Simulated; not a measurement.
Species: Ts I. Configuration: [Rn] 5f14 6d9 7s2 7p6 (a chosen configuration; the ground configuration is not known). Method: scalar-relativistic Kohn-Sham, r2SCAN, spin-polarised, spherical densities, finite nucleus; open shells are filled with parallel spins first (spin-orbit coupling, left out, can overturn this in heavy ions); meta-GGA in the generalised Kohn-Sham scheme; Fermi nuclear charge, rms radius 6.13 fm (estimated from 0.836 A^(1/3) + 0.57 fm); computed with a radial shooting solver on a logarithmic mesh with Libxc functionals.

Normalised radial functions P(r) = r R(r), r in bohr:

```
   r/bohr * 6d down (the largest magnitude, 1.02, reaches the edge; | marks zero)
0.0004298                             *
0.0005872                             *
0.0008086                             *
 0.001105                             *
 0.001521                             *
 0.002078                             *
 0.002862                             *
  0.00391                             *
 0.005342                             *
 0.007356                             *
  0.01005                             *
  0.01384                             |*
  0.01891                             | *
  0.02604                             |  *
  0.03557                             |    *
   0.0486                             |      *
  0.06692                             |      *
  0.09143                             |   *
   0.1259                          *  |
    0.172                   *         |
   0.2369                      *      |
   0.3236                             |     *
   0.4421                             |             *
   0.6088                             |   *
   0.8318            *                |
    1.145  *                          |
    1.565        *                    |
    2.155                   *         |
    2.944                          *  |
    4.022                            *|
    5.539                             *
    7.567                             *
```

6d down: eigenvalue -34.922 eV, 3 radial nodes at r = 0.112, 0.281, 0.644 bohr, <r> = 1.33 bohr, 90 % of the charge inside 1.94 bohr.

Cost: the calculation behind this took 0.36 s of wall time on one thread (processor not recorded).
